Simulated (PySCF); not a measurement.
NICS in rings of unrelated molecules.

NICS = −σ at a ghost point: NICS(0) at the centroid of the ring atoms, NICS(1) 1 Å to either side along the normal of their mean plane, zz for the tensor component along that normal. Level: GIAO PBE0/pcSseg-1 (PySCF, non-relativistic, gas phase) on the GFN2-xTB geometries, one conformer each. Atom numbers follow the mapped SMILES.

Question: Order these rings by mean NICS(1)zz, lowest (most negative) first (ppm).
A. ring C5–C6–C7–C8–C9–N10 in `[O:1]=[S:2](=[O:3])([O-:4])[c:5]1[cH:6][cH:7][cH:8][cH:9][n:10]1` (charge -1)
B. ring C3–C4–C5–S7–C8 in `[CH:1]#[C:2][c:3]1[cH:4][c:5]([O-:6])[s:7][c:8]1[C:9]#[N:10]` (charge -1)
C. ring C1–C2–C3–N4–C5–C6 in `[CH2:1]1[CH2:2][CH2:3][NH:4][CH2:5][CH2:6]1`
D. ring S2–O3–C4–C5–O8 in `[O:1]=[S@:2]1[O:3][CH2:4][C:5]([F:6])([F:7])[O:8]1`

Answer: A (-27.8), B (-12.6), D (-4.3), C (3.4).

```json
{"SMILES": "O=S(=O)([O-])c1ccccn1", "ring": "6-membered ring with N; formal bonds all aromatic", "NICS(0)": "-7.8", "NICS(1)": "-11.4", "NICS(1)zz": "-27.8", "HOMA": "0.99", "rms pucker (Å)": "0.00", "ring atoms with four or more neighbours": "0"}
{"SMILES": "C#Cc1cc([O-])sc1C#N", "ring": "5-membered ring with S; formal bonds all aromatic", "NICS(0)": "-10.3", "NICS(1)": "-7.3", "NICS(1)zz": "-12.6", "HOMA": "0.34", "rms pucker (Å)": "0.00", "ring atoms with four or more neighbours": "0"}
{"SMILES": "O=[S@]1OCC(F)(F)O1", "ring": "5-membered ring with 2 O and S; formal bonds all single", "NICS(0)": "-8.0", "NICS(1)": "-2.8", "NICS(1)zz": "-4.3", "HOMA": "–", "rms pucker (Å)": "0.12", "ring atoms with four or more neighbours": "2"}
{"SMILES": "C1CCNCC1", "ring": "6-membered ring with N; formal bonds all single", "NICS(0)": "-0.7", "NICS(1)": "-1.6", "NICS(1)zz": "3.4", "HOMA": "–", "rms pucker (Å)": "0.23", "ring atoms with four or more neighbours": "5"}
```

NICS(0) gives another order. The isotropic NICS(1) gives the same order. HOMA uses Krygowski's 1993 parameters; it is left out where a ring has a four-coordinate atom, a triple bond, no multiple bond or a kind of bond without parameters. NICS(1) and NICS(1)zz are means over the two faces.

Run times: 4 timed runs behind this (PBE0/pcSseg-1 NMR shielding; inputs of 10 to 17 atoms) took 15 to 41 s of wall time each, on one thread of AMD EPYC 9R45 or Arm Neoverse V2 (where recorded). Some machines were shared with other jobs.
